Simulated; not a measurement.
Total energies of C$_{2}$F$_{2}$N$_{2}$O$_{2}$Ti, SMILES `O=C=[N][Ti]([F])([F])[N]=C=O`.

```xyz
9

O     0.7043    0.9974   -3.5495
C     0.6359    0.8707   -2.3989
N     0.5643    0.7382   -1.2038
Ti    0.4570    0.5410    0.6466
F    -0.1696    2.0033    1.3563
F     2.0412    0.2152    1.2940
N    -0.6831   -0.8820    1.0334
C    -1.4202   -1.8000    1.2885
O    -2.1298   -2.6839    1.5332
```

The species carries charge 0 and has multiplicity 1. Correlated methods include outer-core shells of Ti, which these sets cover unevenly. Scalar relativity is left out up to krypton. All single points use the PBE0-D4/def2-TZVP geometry. It is one conformer, not always the lowest. Basis def2-TZVPP.

RPA on PBE orbitals: Hartree–Fock energy of these orbitals -1381.95563 Eh, correlation -3.07613 Eh (frozen core).

```csv
functional,energy without D4 (Eh),D4 term (kJ/mol)
LDA (SPW92),-1379.94557,–
PBE,-1385.07812,-23.8
B97M-V,-1385.48746,–
PBE0,-1385.05173,-20.3
HSE06 (plane-wave form),-1385.02099,-19.1
CAM-B3LYP,-1385.67252,-20.9
LC-ωPBE,-1385.28178,–
ωB97X-V,-1385.50382,–
B2PLYP,-1385.33030,–
PBE-QIDH,-1384.85166,–
```

**Question.** Give the same for revPBE, BLYP, r2SCAN, B3LYP, r2SCANh, r2SCAN0, BHLYP, ωB97M-V. (Best estimate.)

**Answer.** Computed: 
```csv
functional,energy without D4 (Eh),D4 term (kJ/mol)
revPBE,-1385.58170,-67.1
BLYP,-1385.81785,-51.0
r2SCAN,-1385.56178,-6.2
B3LYP,-1385.83713,-38.1
r2SCANh,-1385.50400,-6.6
r2SCAN0,-1385.42188,-7.3
BHLYP,-1385.51133,-30.1
ωB97M-V,-1385.62218,–
```

B3LYP takes the VWN-RPA correlation (the form of Gaussian; ORCA's B3LYP/G). HSE06 is the plane-wave form, built on full-range PBE exchange. The double hybrids freeze the cores in their second-order part.

LC-ωPBE has ω = 0.4 bohr⁻¹.

Wall-clock times of runs on this molecule (9 atoms): wB97X-V/def2-TZVPP single point, 8 s; LC-wPBE/def2-TZVPP single point, 8.5 s; PBE0-D4/def2-TZVPP single point, 9.5 s; wB97M-V/def2-TZVPP single point, 16 s; PBE0-D4/def2-TZVP relaxation, 29 s; PBE0-D4/def2-TZVP vibrational analysis, 2.7 min. They ran on one NVIDIA H100 GPU, with 2 threads of AMD EPYC 7R13. The hosts and some GPUs were shared, so the times are rough. The program was a development build.
